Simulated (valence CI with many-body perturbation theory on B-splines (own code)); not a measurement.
# From CI to CI+MBPT in Ts36+

Calculated by valence CI with perturbative core correlation (CI+MBPT): three valence electrons over a frozen Dirac-Fock core [Xe] 4f14 5d10, a basis of 8 s, 8 p, 9 d, 9 f, 6 g, 3 h, 2 i functions for each j, with the one-electron correlation potential Σ1, the two-electron term Σ2, the three-electron term Σ3, Breit, model QED; selected CI, second order for the rest (own B-spline code, finite nucleus).

No measured spectrum was set against this ion. As an estimate, large intervals hold to a few tenths of a per cent, small ones and those within an open d or f shell to about a per cent. The start configuration was taken from a lighter ion of the sequence.

Each rung adds one term. CI alone is the Dirac-Coulomb CI over the frozen core; QED comes last and gives the full result, which names the levels. Energies are above (5f5/2^3) J=9/2 on the same rung, in cm⁻¹.

Levels are named by their leading jj configuration (3d3/2^4 stands for four electrons in 3d with j = 3/2), which in mixed levels can hold well under half, so a name can repeat and another be missing. Letters in brackets count levels of one name in rising energy.

```tsv
Level	CI alone	+ Σ1	+ Σ2	+ Σ3	+ Breit	Full
(5f5/2^3) J=3/2	30249	30300	28894	29152	29635	29640
(5f5/2^3) J=5/2	50996	51102	49277	49405	49875	49900
(5f5/2^2 5f7/2) J=11/2 [a]	89223	90696	91650	91719	89397	89760
(5f5/2^2 5f7/2) J=9/2 [a]	105591	107062	107745	107619	105477	105835
(5f5/2^2 5f7/2) J=5/2 [a]	116543	118055	117767	117839	116033	116398
(5f5/2^2 5f7/2) J=3/2 [a]	116378	117897	117940	118439	116731	117099
(5f5/2^2 5f7/2) J=13/2	119446	121007	120336	120352	117548	117926
(5f5/2^2 5f7/2) J=7/2 [a]	119130	120644	120847	120717	118684	119049
(5f5/2^2 5f7/2) J=7/2 [b]	132973	134544	133482	133588	131741	132120
(5f5/2^2 5f7/2) J=15/2	136543	138107	135547	135603	132521	132896
(5f5/2^2 5f7/2) J=5/2 [b]	141643	143169	141253	141516	139907	140269
(5f5/2^2 5f7/2) J=1/2	142005	143557	141781	142357	140619	140985
(5f5/2^2 5f7/2) J=3/2 [b]	142264	143800	142061	142434	140748	141113
(5f5/2^2 5f7/2) J=11/2 [b]	146547	148105	145432	145764	143326	143698
(5f5/2^2 5f7/2) J=9/2 [b]	158172	159851	156804	156890	154528	154922
(5f5/2 5f7/2^2) J=13/2 [a]	192312	195213	196425	196443	191844	192560
(5f5/2^2 5f7/2) J=7/2 [c]	202451	204447	201038	201213	199036	199498
(5f5/2 5f7/2^2) J=9/2 [a]	207779	210743	212067	211869	207564	208289
(5f5/2 5f7/2^2) J=15/2	215230	218232	217772	217879	212769	213505
```

How does the ionisation energy move along the ladder, and which term matters most?

CI alone 1123.5, + Σ1 1126.7, + Σ2 1129.5, + Σ3 1129.5, + Breit 1129.1, + QED 1129.3 eV. The largest step is Σ1, 3.3 eV.

Timing: the run behind this took 2.7 min (wall time) on one thread of Arm Neoverse V1. The host was shared with other jobs.
